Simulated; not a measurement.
The bohrium ion Bh+ inside a hard spherical wall (all orbitals vanish at R), configuration held at [Rn] 5f14 6d4 7s2 and not refilled when levels cross. Calculated with a radial shooting solver on a logarithmic mesh with Libxc functionals: scalar-relativistic Kohn-Sham, PBE, spin-polarised, spherical densities, point nucleus; open shells are filled with parallel spins first (spin-orbit coupling, left out, can overturn this in heavy ions). Eigenvalues in eV for spin up, with the zero of energy where the potential of the charges vanishes at infinity; a dash marks a level that is unbound or too diffuse for the functional's potential to be trusted. A positive occupied level is held by the wall or, in an anion where self-interaction has pushed it up, behind a barrier. The pressure on the wall is -dE/dV.

R (bohr),E (hartree),kinetic (hartree),e(6p),e(5f),e(7s),e(6d),"e(7p, empty)","e(7d, empty)",pressure (GPa)
free,-41568.9301,53655.876,-53.761,-45.712,-15.787,-13.876,-7.379,-,0
20,-41568.9301,53655.876,-53.761,-45.712,-15.787,-13.876,-7.379,-,< 0.0001
15,-41568.9301,53655.876,-53.761,-45.712,-15.787,-13.876,-7.378,-,< 0.0001
12,-41568.9301,53655.876,-53.761,-45.712,-15.787,-13.876,-7.377,-2.043,< 0.0001
10,-41568.9301,53655.876,-53.760,-45.711,-15.786,-13.875,-7.366,-1.663,0.000538
8,-41568.9296,53655.883,-53.736,-45.686,-15.766,-13.853,-7.241,-0.467,0.0304
5,-41568.8527,53656.499,-52.268,-44.117,-14.286,-12.512,-3.561,10.365,11.8
4,-41568.5304,53658.384,-49.184,-40.672,-10.039,-9.341,4.561,26.080,97.0
2,-41549.1911,53741.392,3.075,12.547,123.14,63.621,189.41,265.04,29000
1.5,-41489.2766,53965.319,116.94,94.203,396.79,215.26,517.24,634.06,258000

Timing: 10 timed runs behind this took 0.24 to 0.28 s of wall time each (median 0.27 s), on one thread (processor not recorded).
